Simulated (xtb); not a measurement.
xtb input (GFN1-xTB):

```bash
xtb mol.xyz --gfn 1 --sp --chrg -1 --uhf 1
```
mol.xyz:
```
3

Ca    -0.21082395     0.26719848     0.34195618
F      0.02685121     1.03586140    -1.54920287
F      0.44164646    -1.62963580     0.78930026
```

End of the output:

```
         :::::::::::::::::::::::::::::::::::::::::::::::::::::
         ::                     SUMMARY                     ::
         :::::::::::::::::::::::::::::::::::::::::::::::::::::
         :: total energy             -11.168085236073 Eh    ::
         :: gradient norm              0.013517872403 Eh/a0 ::
         :: HOMO-LUMO gap              4.473137604054 eV    ::
         ::.................................................::
         :: SCC energy               -11.171383986305 Eh    ::
         :: -> electrostatic           0.260852824327 Eh    ::
         :: repulsion energy           0.003600036979 Eh    ::
         :: dispersion energy         -0.000301286748 Eh    ::
         :: halogen bond corr.         0.000000000000 Eh    ::
         :: add. restraining           0.000000000000 Eh    ::
         :: total charge              -1.000000000000 e     ::
         :::::::::::::::::::::::::::::::::::::::::::::::::::::

           -------------------------------------------------
          |                Property Printout                |
           -------------------------------------------------

    * Orbital Energies and Occupations

         #    Occupation            Energy/Eh            Energy/eV
      -------------------------------------------------------------
         1        2.0000           -0.4742582             -12.9052
         2        2.0000           -0.4710152             -12.8170
         3        2.0000           -0.2070590              -5.6344
         4        2.0000           -0.2051029              -5.5811
         5        2.0000           -0.2046555              -5.5690
         6        2.0000           -0.2016015              -5.4859
         7        2.0000           -0.2014789              -5.4825
         8        2.0000           -0.1968701              -5.3571
         9        1.0000           -0.0728832              -1.9833 (HOMO)
        10                          0.0915016               2.4899 (LUMO)
        11                          0.0942364               2.5643
        12                          0.1286447               3.5006
        13                          0.1383142               3.7637
        14                          0.1582455               4.3061
        15                          0.1669273               4.5423
        16                          0.2767695               7.5313
        17                          0.3437452               9.3538
Note: The following floating-point exceptions are signalling: IEEE_DENORMAL
normal termination of xtb
      -------------------------------------------------------------
                  HL-Gap            0.1643848 Eh            4.4731 eV
             Fermi-level           -0.0627837 Eh           -1.7084 eV

  Mulliken/CM5 charges         n(s)   n(p)   n(d)
     1Ca    0.22530  0.47980   1.041  0.150  0.583
     2F    -0.61265 -0.73990   1.865  5.747  0.000
     3F    -0.61265 -0.73990   1.865  5.747  0.000

Wiberg/Mayer (AO) data.
largest (>0.10) Wiberg bond orders for each atom

 ---------------------------------------------------------------------------
     #   Z sym  total        # sym  WBO       # sym  WBO       # sym  WBO
 ---------------------------------------------------------------------------
     1  20 Ca   1.434 --     3 F    0.717     2 F    0.717
     2   9 F    0.727 --     1 Ca   0.717
     3   9 F    0.727 --     1 Ca   0.717
 ---------------------------------------------------------------------------

Topologies differ in total number of bonds
Writing topology from bond orders to xtbtopo.mol

 dipole moment from electron density (au)
     X       Y       Z
  -0.8781   1.1129   1.4243  total (Debye):    5.108

           -------------------------------------------------
          | TOTAL ENERGY              -11.168085236073 Eh   |
          | GRADIENT NORM               0.013517872403 Eh/α |
          | HOMO-LUMO GAP               4.473137604054 eV   |
           -------------------------------------------------

------------------------------------------------------------------------
------------------------------------------------------------------------
 total:
 SCF:
```
